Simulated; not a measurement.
[Co(H2O)4(acac)]2+ (C5H15CoO6²⁺) was relaxed with r2SCAN-D4 (def2-SVP) in these states: charge +2 quintet, charge +2 singlet, charge +2 triplet. The geometries follow in no particular order.

A:

```xyz
27

Co   -0.664    0.898    0.553
O    -2.183   -0.345    1.302
H    -2.043   -1.158    1.815
H    -3.046   -0.444    0.868
O     0.631    2.493    0.116
H     0.425    3.134   -0.584
H     1.596    2.498    0.216
O    -0.520    0.022   -1.184
C     0.218   -0.910   -1.624
C     0.068   -1.353   -3.036
C     1.203   -1.538   -0.785
C     1.428   -1.175    0.581
C     2.466   -1.872    1.387
O     0.737   -0.257    1.129
H    -0.041   -2.449   -3.089
H    -0.787   -0.864   -3.516
H     0.988   -1.111   -3.598
H     1.816   -2.336   -1.214
H     3.420   -1.915    0.837
H     2.159   -2.921    1.551
H     2.606   -1.383    2.358
O    -1.044    1.984    2.234
H    -0.522    2.752    2.519
H    -1.589    1.694    2.983
O    -2.152    2.017   -0.424
H    -2.757    2.677   -0.049
H    -2.414    1.864   -1.346
```

B:

```xyz
27

Co   -1.0203    0.1742    0.5671
O    -0.3288    1.6667    1.8931
H    -0.5900    2.6003    1.8414
H     0.4777    1.6356    2.4327
O    -2.1637   -1.2422   -0.5063
H    -2.4885   -2.0751   -0.1279
H    -2.2035   -1.3439   -1.4711
O     0.4140   -0.9132    0.9064
C     1.4901   -1.0360    0.2027
C     2.4657   -2.0494    0.7047
C     1.7413   -0.2960   -0.9664
C     0.8333    0.6390   -1.4938
C     1.1566    1.4317   -2.7177
O    -0.3161    0.8946   -0.9620
H     3.4800   -1.8411    0.3394
H     2.4510   -2.0974    1.8022
H     2.1620   -3.0425    0.3256
H     2.6849   -0.4567   -1.4901
H     1.9334    0.9405   -3.3180
H     1.5378    2.4202   -2.4024
H     0.2541    1.6055   -3.3198
O    -2.5603    1.4252    0.3135
H    -3.4583    1.0485    0.3007
H    -2.4905    1.9815   -0.4838
O    -1.8913   -0.6649    2.1599
H    -2.2345   -0.0789    2.8578
H    -1.3359   -1.3261    2.6120
```

C:

```xyz
27

Co    0.464   -0.820    0.813
O    -1.291   -1.353    1.387
H    -1.649   -2.176    1.007
H    -1.999   -0.685    1.355
O     2.270   -0.377    0.327
H     2.751    0.234    0.916
H     2.435   -0.087   -0.589
O    -0.004    0.936    1.022
C    -0.467    1.690    0.073
C    -0.722    3.106    0.471
C    -0.704    1.248   -1.236
C    -0.459   -0.054   -1.692
C    -0.780   -0.459   -3.093
O     0.037   -1.001   -0.956
H    -1.599    3.508   -0.055
H    -0.847    3.199    1.557
H     0.148    3.719    0.172
H    -1.109    1.969   -1.949
H    -0.651    0.385   -3.785
H    -1.841   -0.763   -3.138
H    -0.170   -1.314   -3.410
O     0.923   -2.739    0.744
H     1.784   -3.023    1.102
H     0.887   -3.090   -0.166
O     1.048   -0.735    2.697
H     0.741   -1.429    3.308
H     0.804    0.113    3.115
```

Question: Judge from the bond lengths which geometry belongs to which state (an estimate).

Answer: A is the charge +2 quintet (Co1–O5 2.101 Å, Co1–O2 2.101 Å, Co1–O25 2.102 Å); B is the charge +2 triplet (Co1–O5 2.113 Å, Co1–O2 2.113 Å, Co1–O25 2.000 Å); C is the charge +2 singlet (Co1–O5 1.922 Å, Co1–O2 1.922 Å, Co1–O25 1.975 Å).

The restricted singlet is unstable towards broken spin symmetry in Hartree–Fock (as tested in another run); at r2SCAN-D4/def2-SVP this wasn't settled. At PBE0-D4/def2-TZVP a quintet lies 0.40 eV below the charge +2 triplet. At PBE0-D4/def2-TZVP a quintet lies 0.44 eV below the charge +2 singlet.

Time and hardware: 3 timed runs behind this (r2SCAN-D4/def2-SVP relaxation; inputs of 27 atoms) took 76 s to 3.5 min of wall time each, on one NVIDIA H100 GPU, with 2 threads of AMD EPYC 7R13. Launch command: `dft run in.yaml --threads 2 --pin off --events-out ev --progress --plain --max-ram 32768MiB --backend cuda --devices 0, --max-vram 18GiB`. The hosts and some GPUs were shared, and the program was a development build.
